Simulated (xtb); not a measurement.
xtb input (GFN2-xTB):

```bash
xtb mol.xyz --gfn 2 --ohess tight --chrg 0 --uhf 1
```
mol.xyz:
```
17

C     -1.78267142     1.09501616     0.51200083
C     -0.60291730     0.01982870     0.42247302
C     -1.09067983    -1.26693891    -0.21695959
C      0.57663580     0.71394596    -0.35996504
C      1.85212707    -0.17298497    -0.40555586
O      2.83106603     0.49043191    -0.99141301
H     -2.12868010     1.32211243    -0.45962363
H     -1.39395763     1.94524716     1.06856996
H     -2.60072761     0.66108204     1.10978219
H     -0.22606395    -0.20297030     1.49449967
H     -1.97556128    -1.58720818     0.29151320
H     -1.36255612    -1.02760379    -1.21521994
H     -0.30132958    -1.99882496    -0.17315042
H      0.85836021     1.60911817     0.14102487
H      2.10828067    -0.44328997     0.65420901
H      1.60656260    -1.13565095    -0.95756749
H      3.67944098    -0.04839678    -1.00904464
```

Output:

```
-----------------------------------------------------------
     |                   =====================                   |
     |                           x T B                           |
     |                   =====================                   |
     |                         S. Grimme                         |
     |          Mulliken Center for Theoretical Chemistry        |
     |                    University of Bonn                     |
      -----------------------------------------------------------

   xtb is free software: you can redistribute it and/or modify it under
   the terms of the GNU Lesser General Public License as published by
   the Free Software Foundation, either version 3 of the License, or
   (at your option) any later version.

   xtb is distributed in the hope that it will be useful,
   but WITHOUT ANY WARRANTY; without even the implied warranty of
   MERCHANTABILITY or FITNESS FOR A PARTICULAR PURPOSE.  See the
   GNU Lesser General Public License for more details.

   Cite this work as:
   * C. Bannwarth, E. Caldeweyher, S. Ehlert, A. Hansen, P. Pracht,
     J. Seibert, S. Spicher, S. Grimme, WIREs Comput. Mol. Sci., 2020, 11,
     e01493. DOI: 10.1002/wcms.1493

   for GFN2-xTB:
   * C. Bannwarth, S. Ehlert and S. Grimme., J. Chem. Theory Comput., 2019,
     15, 1652-1671. DOI: 10.1021/acs.jctc.8b01176
   for GFN1-xTB:
   * S. Grimme, C. Bannwarth, P. Shushkov, J. Chem. Theory Comput., 2017,
     13, 1989-2009. DOI: 10.1021/acs.jctc.7b00118
   for GFN0-xTB:
   * P. Pracht, E. Caldeweyher, S. Ehlert, S. Grimme, ChemRxiv, 2019, preprint.
     DOI: 10.26434/chemrxiv.8326202.v1
   for GFN-FF:
   * S. Spicher and S. Grimme, Angew. Chem. Int. Ed., 2020, 59, 15665-15673.
     DOI: 10.1002/anie.202004239

   for ALPB and GBSA implicit solvation:
   * S. Ehlert, M. Stahn, S. Spicher, S. Grimme, J. Chem. Theory Comput.,
     2021, 17, 4250-4261. DOI: 10.1021/acs.jctc.1c00471

   for ddCOSMO and CPCM-X implicit solvation:
   * M. Stahn, S. Ehlert, S. Grimme, J. Phys. Chem. A,
     2023, XX, XXXX-XXXX. DOI: 10.1021/acs.jpca.3c04382

   for DFT-D4:
   * E. Caldeweyher, C. Bannwarth and S. Grimme, J. Chem. Phys., 2017,
     147, 034112. DOI: 10.1063/1.4993215
   * E. Caldeweyher, S. Ehlert, A. Hansen, H. Neugebauer, S. Spicher,
     C. Bannwarth and S. Grimme, J. Chem. Phys., 2019, 150, 154122.
     DOI: 10.1063/1.5090222
   * E. Caldeweyher, J.-M. Mewes, S. Ehlert and S. Grimme, Phys. Chem. Chem. Phys.
     2020, 22, 8499-8512. DOI: 10.1039/D0CP00502A

   for sTDA-xTB:
   * S. Grimme and C. Bannwarth, J. Chem. Phys., 2016, 145, 054103.
     DOI: 10.1063/1.4959605

   in the mass-spec context:
   * V. Asgeirsson, C. Bauer and S. Grimme, Chem. Sci., 2017, 8, 4879.
[...]
           -------------------------------------------------
          |               Frequency Printout                |
           -------------------------------------------------
 projected vibrational frequencies (cm⁻¹)
eigval :       -0.00    -0.00    -0.00    -0.00     0.00     0.00
eigval :       20.73    36.78   182.49   196.54   243.13   287.71
eigval :      296.89   312.89   423.07   448.12   470.97   889.28
eigval :      926.99   941.13   953.12   973.09  1063.79  1080.70
eigval :     1097.86  1153.78  1181.84  1183.24  1225.58  1243.69
eigval :     1297.61  1344.56  1379.71  1392.24  1408.38  1458.11
eigval :     1490.19  1493.82  1499.22  1505.67  2687.91  2765.96
eigval :     2921.89  3023.00  3029.10  3035.91  3040.03  3042.42
eigval :     3043.64  3143.14  3563.11
 reduced masses (amu)
   1: 12.10   2:  8.90   3: 11.32   4: 11.14   5: 10.62   6: 10.69   7:  9.44   8:  8.50
   9:  7.51  10:  1.36  11:  3.77  12:  3.15  13:  3.60  14:  8.73  15:  8.15  16: 10.35
  17:  8.08  18:  7.58  19:  5.18  20:  3.15  21:  6.58  22:  4.31  23: 10.34  24:  5.98
  25:  8.41  26:  7.57  27:  3.84  28:  3.70  29:  4.68  30:  4.41  31:  3.60  32:  4.28
  33:  6.87  34:  3.22  35:  3.14  36:  1.77  37:  1.58  38:  1.60  39:  1.56  40:  1.61
  41:  1.92  42:  1.40  43:  1.75  44:  1.80  45:  1.79  46:  1.96  47:  1.78  48:  1.39
  49:  1.58  50:  1.82  51:  1.88
 IR intensities (km·mol⁻¹)
   1:  0.37   2:  1.45   3:  0.57   4:  0.18   5:  0.19   6:  0.08   7:  1.47   8: 14.82
   9:  2.75  10:  0.05  11:  1.01  12: 67.46  13: 87.85  14:  2.84  15: 12.84  16:  5.00
  17:  2.14  18:  9.85  19:  5.45  20:  0.89  21:  5.48  22:  0.46  23: 55.23  24: 52.68
  25:  5.98  26: 14.69  27:  2.16  28:  2.48  29: 34.67  30: 47.40  31:  3.21  32: 10.75
  33:  0.93  34:  1.97  35:  0.29  36:  2.60  37:  1.38  38:  0.60  39:  3.65  40:  3.39
  41: 72.05  42: 63.87  43: 53.80  44:  5.11  45: 78.75  46: 17.10  47: 23.97  48: 36.99
  49: 50.36  50: 21.81  51:  7.90
 Raman intensities (Ä⁴*amu⁻¹)
   1:  0.00   2:  0.00   3:  0.00   4:  0.00   5:  0.00   6:  0.00   7:  0.00   8:  0.00
   9:  0.00  10:  0.00  11:  0.00  12:  0.00  13:  0.00  14:  0.00  15:  0.00  16:  0.00
  17:  0.00  18:  0.00  19:  0.00  20:  0.00  21:  0.00  22:  0.00  23:  0.00  24:  0.00
  25:  0.00  26:  0.00  27:  0.00  28:  0.00  29:  0.00  30:  0.00  31:  0.00  32:  0.00
  33:  0.00  34:  0.00  35:  0.00  36:  0.00  37:  0.00  38:  0.00  39:  0.00  40:  0.00
  41:  0.00  42:  0.00  43:  0.00  44:  0.00  45:  0.00  46:  0.00  47:  0.00  48:  0.00
  49:  0.00  50:  0.00  51:  0.00
 output can be read by thermo (or use thermo option).
 writing <g98.out> molden fake output.
 recommended (thermochemical) frequency scaling factor: 1.0
           -------------------------------------------------
          |             Thermodynamic Functions             |
           -------------------------------------------------

c1  symmetry found (for desy threshold:  0.10E+00) used in thermo

          ...................................................
          :                      SETUP                      :
          :.................................................:
          :  # frequencies                          45      :
          :  # imaginary freq.                       0      :
          :  linear?                             false      :
          :  only rotor calc.                    false      :
          :  symmetry                               c1      :
          :  rotational number                       1      :
          :  scaling factor                  1.0000000      :
          :  rotor cutoff                   50.0000000 cm⁻¹ :
          :  imag. cutoff                  -20.0000000 cm⁻¹ :
          :.................................................:
Note: The following floating-point exceptions are signalling: IEEE_UNDERFLOW_FLAG IEEE_DENORMAL
normal termination of xtb

    mode    ω/cm⁻¹     T·S(HO)/kcal·mol⁻¹    T·S(FR)/kcal·mol⁻¹   T·S(vib)
   ------------------------------------------------------------------------
       1     20.73    -1.95688 (  2.87%)    -1.31641 ( 97.13%)    -1.33478
       2     36.78    -1.61759 ( 22.65%)    -1.14695 ( 77.35%)    -1.25353
       3    182.49    -0.68659 ( 99.44%)    -0.67291 (  0.56%)    -0.68651
       4    196.54    -0.64558 ( 99.58%)    -0.65094 (  0.42%)    -0.64560
       5    243.13    -0.53065 ( 99.82%)    -0.58793 (  0.18%)    -0.53076
       6    287.71    -0.44347 ( 99.91%)    -0.53807 (  0.09%)    -0.44355
       7    296.89    -0.42766 ( 99.92%)    -0.52877 (  0.08%)    -0.42774
   ------------------------------------------------------------------------

   temp. (K)  partition function   enthalpy   heat capacity  entropy
                                   cal/mol     cal/K/mol   cal/K/mol   J/K/mol
 298.15  VIB   936.                 3731.826     22.022     22.805
         ROT  0.206E+06              888.752      2.981     27.297
         INT  0.193E+09             4620.579     25.003     50.103
         TR   0.787E+27             1481.254      4.968     39.290
         TOT                        6101.8325    29.9710    89.3924   374.0180

       T/K    H(0)-H(T)+PV         H(T)/Eh          T*S/Eh         G(T)/Eh
   ------------------------------------------------------------------------
    298.15    0.972389E-02    0.156436E+00    0.424732E-01    0.113962E+00
   ------------------------------------------------------------------------

         :::::::::::::::::::::::::::::::::::::::::::::::::::::
         ::                  THERMODYNAMIC                  ::
         :::::::::::::::::::::::::::::::::::::::::::::::::::::
         :: total free energy         -20.179742317733 Eh   ::
         ::.................................................::
         :: total energy              -20.293704761572 Eh   ::
         :: zero point energy           0.146711790382 Eh   ::
         :: G(RRHO) w/o ZPVE           -0.032749346543 Eh   ::
         :: G(RRHO) contrib.            0.113962443839 Eh   ::
         :::::::::::::::::::::::::::::::::::::::::::::::::::::

optimized geometry written to: xtbopt.xyz

           -------------------------------------------------
          | TOTAL ENERGY              -20.293704761572 Eh   |
          | TOTAL ENTHALPY            -20.137269082127 Eh   |
          | TOTAL FREE ENERGY         -20.179742317733 Eh   |
          | GRADIENT NORM               0.000092949808 Eh/α |
          | HOMO-LUMO GAP               9.156292901684 eV   |
           -------------------------------------------------

------------------------------------------------------------------------
------------------------------------------------------------------------
 total:
 SCF:
 ANC optimizer:
 analytical hessian:
```
